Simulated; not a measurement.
Geometry optimisation, RKS CAM-B3LYP/STO-3G.

Input file:

```yaml
crystal:
  periodic: [false, false, false]
  atoms:
    - { symbol: C, position_ang: [1.4598, -1.8424, -0.7812] }
    - { symbol: C, position_ang: [1.4156, -0.2729, -0.8562] }
    - { symbol: C, position_ang: [2.08495, 0.30605, -2.12283] }
    - { symbol: C, position_ang: [3.51691, 0.18939, -2.18215] }
    - { symbol: C, position_ang: [4.10699, 0.5429, -3.56012] }
    - { symbol: Al, position_ang: [4.50368, 1.37634, -0.81918] }
    - { symbol: H, position_ang: [0.41, -2.1904, -0.92] }
    - { symbol: H, position_ang: [2.079, -2.1852, -1.6202] }
    - { symbol: H, position_ang: [1.8292, -2.1341, 0.2173] }
    - { symbol: H, position_ang: [1.86451, 0.17892, 0.02587] }
    - { symbol: H, position_ang: [0.34582, 0.00733, -0.87737] }
    - { symbol: H, position_ang: [1.58971, -0.21536, -3.03072] }
    - { symbol: H, position_ang: [1.81643, 1.40407, -2.21147] }
    - { symbol: H, position_ang: [3.924, -0.85147, -1.99573] }
    - { symbol: H, position_ang: [5.21554, 0.42238, -3.62445] }
    - { symbol: H, position_ang: [3.83074, 1.62775, -3.85707] }
    - { symbol: H, position_ang: [3.65604, -0.10278, -4.34207] }
    - { symbol: H, position_ang: [5.4293, 0.72156, 0.29607] }
    - { symbol: H, position_ang: [4.28937, 2.93149, -0.87438] }
basis:
  gaussian: { orbitals: STO-3G }
hamiltonian:
  xc: cam_b3lyp
relax:
  f_tol: 0.015
  max_steps: 40
output:
  orbitals: {}
```

Run as:

```bash
$ dft run input.yaml --threads 1 --pin off --max-ram 2048MiB --backend cpu --events-out ev --progress --plain --runs-dir out
```

Where does it end, and by what steps?

It converged. The force dipped under the threshold on the way, but the program's further checks kept it going. Limits of this set-up: minimal basis. After 20 steps the energy has fallen by 1.068 eV; H8 moved furthest, 1.30 Å.

```csv
step,energy less start (eV),largest force component (eV/Å),accepted
0,0.0000,7.062,yes
1,-0.8691,1.752,yes
2,-0.9433,0.305,yes
3,-0.9680,0.130,yes
4,-0.9812,0.692,yes
5,-1.0286,0.257,yes
6,-1.0553,0.074,yes
7,-1.0405,0.472,no
8,-1.0606,0.021,yes
9,-1.0629,0.132,yes
10,-1.0616,0.195,no
11,-1.0647,0.058,yes
12,-1.0662,0.027,yes
13,-1.0669,0.057,yes
14,-1.0672,0.026,yes
15,-1.0674,0.010,yes
16,-1.0675,0.009,yes
17,-1.0675,0.045,yes
18,-1.0671,0.084,no
19,-1.0677,0.013,yes
20,-1.0677,0.011,yes
```

```xyz
19
Properties=species:S:1:pos:R:3
C 1.610 -1.668 -0.556
C 1.422 -0.162 -0.870
C 2.021 0.267 -2.244
C 3.574 0.129 -2.317
C 4.077 0.699 -3.676
Al 4.381 1.003 -0.805
H 1.149 -2.280 -1.341
H 2.673 -1.930 -0.498
H 1.140 -1.923 0.402
H 1.884 0.436 -0.064
H 0.347 0.073 -0.856
H 1.541 -0.330 -3.036
H 1.740 1.316 -2.424
H 3.809 -0.945 -2.313
H 5.160 0.554 -3.796
H 3.871 1.775 -3.758
H 3.584 0.205 -4.525
H 5.235 0.231 0.149
H 4.151 2.467 -0.607
```

Time of the run: 120 s on 1 thread of Arm Neoverse V1, on a shared host, peak memory 0.14 GiB.
